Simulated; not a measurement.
Reaction (cleavage of the B–Sn bond): `[CH3][SnH2][B](N)F` + NH₃ → `NB(N)F` + `[CH3][SnH3]`

Calculated with an electronic-structure code (gas phase, PBE0-D4/def2-TZVP geometries, no zero-point term in ΔE). CCSD(T)/CBS adds triple-zeta CCSD(T) − MP2 to the extrapolated MP2 energy (def2 sets, frozen cores). This one scheme is used for every species. DFT in def2-TZVPP. def2 core potentials past Kr. For Sn outer-core shells are correlated without core-valence functions, which leaves a few kJ/mol of doubt a bond. One conformer a species, not always the lowest.

`[CH3][SnH2][B](N)F`:

```xyz
12

C    -0.559   -0.811    2.031
Sn    0.306    0.618    0.682
B    -0.330    0.271   -1.463
N     0.583    0.105   -2.498
F    -1.637    0.211   -1.765
H    -0.229   -1.817    1.773
H    -0.257   -0.589    3.055
H    -1.646   -0.768    1.963
H     2.018    0.509    0.810
H    -0.126    2.185    1.224
H     0.299   -0.050   -3.453
H     1.577    0.134   -2.358
```

NH₃:

```xyz
4

N     0.234   -0.139   -0.071
H     0.217    0.086    0.916
H     0.148    0.734   -0.577
H    -0.599   -0.680   -0.267
```

`NB(N)F`:

Z-matrix (Å, degrees):
```
N
B 1 1.409
H 1 1.003 2 121.2
H 1 1.002 2 124.3 3 -180.0
N 2 1.409 1 124.8 3 -180.0
F 2 1.350 1 117.6 3 0.0
H 5 1.002 2 124.3 1 0.0
H 5 1.003 2 121.2 1 180.0
```

`[CH3][SnH3]`:

Cartesian coordinates in Å:
```
C 0.485 -0.526 0.901
Sn -0.417 0.452 -0.774
H 0.011 -0.196 1.825
H 1.548 -0.287 0.943
H 0.368 -1.606 0.809
H -2.086 0.086 -0.840
H -0.229 2.146 -0.637
H 0.319 -0.069 -2.226
```

```json
{"level": "ωB97M-V", "ΔE (eV)": "-1.04"}
{"level": "B2PLYP", "ΔE (eV)": "-1.05"}
{"level": "CCSD(T)/def2-TZVPP", "ΔE (eV)": "-0.99"}
{"level": "MP2/def2-QZVPP", "ΔE (eV)": "-0.96"}
```

(1) What does CCSD(T)/CBS give? (Estimate.)

Largest T1 diagnostic among the species: 0.013.

Answers

(1) The program gave: -0.95 eV. The listed levels differ from it by -0.09, -0.10, -0.04, -0.01 eV.

From PBE to PBE0 (25 % exact exchange), in def2-TZVPP and without D4, ΔE moves by −0.09 eV. In def2-TZVPP, CCSD(T) changes the Hartree–Fock value by +0.29 eV (the triples alone add +0.05 eV) and MP2 changes it by +0.29 eV.

CCSD(T)/CBS has its own doubt, a few kJ/mol and more with outer-core shells, so smaller differences from it don't rank the levels.

Wall times of runs on species here (4 to 12 atoms): PBE0-D4/def2-TZVPP single point (4 runs), 0.46 to 8.5 s each on 2 to 4 threads; B97M-V/def2-TZVPP single point (3 runs), 1.2 to 4.1 s each on 2 threads; PBE0-D4/def2-TZVP relaxation (4 runs), 2.4 to 69 s each on 2 to 4 threads; CCSD(T)/def2-QZVPP single point, 10 s on 2 threads; CCSD(T)/def2-TZVPP single point (4 runs), 1.6 s to 14 min each on 2 to 4 threads; PBE0-D4/def2-TZVP vibrational analysis (3 runs), 7.5 to 55 s each on 2 threads. They ran on AMD EPYC 7571 or AMD EPYC 7R13 (where recorded). Some hosts were shared, so the times are rough. The program was a development build.
